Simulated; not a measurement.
All-electron atom: Cm2+ in [Xe] 4f14 5d10 5f8 6s1 6p6 7s1 (not the ground configuration). Method: Dirac Kohn-Sham, PBE, spin-unpolarised, spherical densities, finite nucleus; open shells fill j = l - 1/2 first; Fermi nuclear charge, rms radius 5.8153 fm; computed with a radial shooting solver on a logarithmic mesh with Libxc functionals.

Spin-orbit splittings of the eigenvalues, e(l+1/2) - e(l-1/2), with zeta = 2 splitting/(2l+1) and mean radii in bohr:

shell  occ.  splitting (eV)  zeta (eV)  <r> j=l-1/2  <r> j=l+1/2
2p        6            4739       3159      0.04254      0.05333
3p        6            1104      736.1       0.1292       0.1486
3d       10           218.5      87.40       0.1278       0.1334
4p        6           294.0      196.0       0.2961       0.3337
4d       10           53.28      21.31       0.3287       0.3397
4f       14           14.38      4.110       0.3250       0.3303
5p        6           73.03      48.69       0.6357       0.7156
5d       10           10.88      4.350       0.7913       0.8191
5f        8           1.374     0.3925        1.212        1.248
6p        6           11.92      7.946        1.499        1.738

The run behind this needed 0.22 s on one thread (processor not recorded).
